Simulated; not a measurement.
All-electron atom: neutral bohrium in [Rn] 5f14 6d5 7s2 (the NIST ground configuration).

Method: non-relativistic Kohn-Sham, exchange-only PBE, spin-polarised, spherical densities, point nucleus; open shells are filled with parallel spins first (spin-orbit coupling, left out, can overturn this in heavy ions); relativity is left out, which matters for an element this heavy; computed with a radial shooting solver on a logarithmic mesh with Libxc functionals.

Energy parts (eV):
total: -999540.50
kinetic: 999540.50
electron-nucleus: -2371192.67
Hartree: 387109.74
exchange: -14998.07

Orbitals (lengths in bohr, moments of r in powers of bohr; r(max) is where P^2 peaks):
orbital  occ.  eigenvalue (eV)      <r^2>    r(max)      <r>   <1/r>
1s up       1        -137470.7  0.0002662  0.009379  0.01412   106.4
1s down     1        -137470.7  0.0002662  0.009379  0.01412   106.4
2s up       1        -24585.06   0.004041   0.05054  0.05876   25.40
2s down     1        -24584.90   0.004041   0.05054  0.05876   25.40
2p up       3        -23906.66   0.002955   0.03904  0.04946   25.46
2p down     3        -23906.54   0.002955   0.03904  0.04946   25.46
3s up       1        -6512.076    0.02380    0.1353   0.1446   10.14
3s down     1        -6512.026    0.02380    0.1353   0.1446   10.14
3p up       3        -6168.764    0.02155    0.1264   0.1366   10.11
3p down     3        -6168.718    0.02155    0.1264   0.1366   10.11
3d up       5        -5527.004    0.01607   0.09786   0.1177   10.08
3d down     5        -5526.918    0.01607   0.09786   0.1177   10.08
4s up       1        -1779.691     0.1015    0.2894   0.3006   4.732
4s down     1        -1779.606     0.1015    0.2895   0.3006   4.733
4p up       3        -1612.684     0.1003    0.2850   0.2978   4.666
4p down     3        -1612.590     0.1003    0.2850   0.2978   4.666
4d up       5        -1299.040    0.09597    0.2709   0.2895   4.537
4d down     5        -1298.924    0.09597    0.2709   0.2895   4.537
4f up       7        -857.9139    0.08308    0.2234   0.2686   4.350
4f down     7        -857.8054    0.08307    0.2234   0.2686   4.350
5s up       1        -409.8036     0.3957    0.5723   0.5955   2.302
5s down     1        -409.5929     0.3957    0.5723   0.5955   2.301
5p up       3        -338.6985     0.4199    0.5827   0.6122   2.217
5p down     3        -338.4904     0.4198    0.5828   0.6122   2.217
5d up       5        -210.5250     0.4846    0.6061   0.6543   2.031
5d down     5        -210.2939     0.4839    0.6062   0.6539   2.032
5f up       7         -51.1716     0.7331    0.6643   0.7907   1.643
5f down     7         -50.6563     0.7212    0.6640   0.7854   1.651
6s up       1         -59.9840      1.906     1.195    1.307  0.9898
6s down     1         -57.5383      1.868     1.186    1.294   1.003
6p up       3         -38.7160      2.340     1.287    1.444  0.8897
6p down     3         -35.8470      2.293     1.275    1.428  0.9029
6d up       5          -7.7298      4.824     1.621    2.032  0.6307
6d down     0          -4.4656      5.542     1.604    2.142  0.6135
7s up       1          -4.4571      15.29     3.068    3.662  0.3413
7s down     1          -3.0749      20.25     3.378    4.187  0.2970

The highest occupied level is 7s down at -3.075 eV. The configuration is held as typed, so some empty levels lie below it. The electron density at the nucleus is 8.887e+05 e/bohr^3. Summed over all electrons, <r^2> = 98.96 bohr^2, which gives a Langevin (diamagnetic) susceptibility term of -78.4 x 10^-6 cm^3/mol. Spin moment in Bohr magnetons: 5. The spin density at the nucleus is -0.024 e/bohr^3 (1s -0.021, 2s -0.125, 3s -0.172, 4s 0.000, 5s 0.424, 6s -5.807, 7s 5.677). Virial ratio -V/T = 2.00000.

Run time: the run behind this needed 0.27 s of wall time on one thread (processor not recorded).
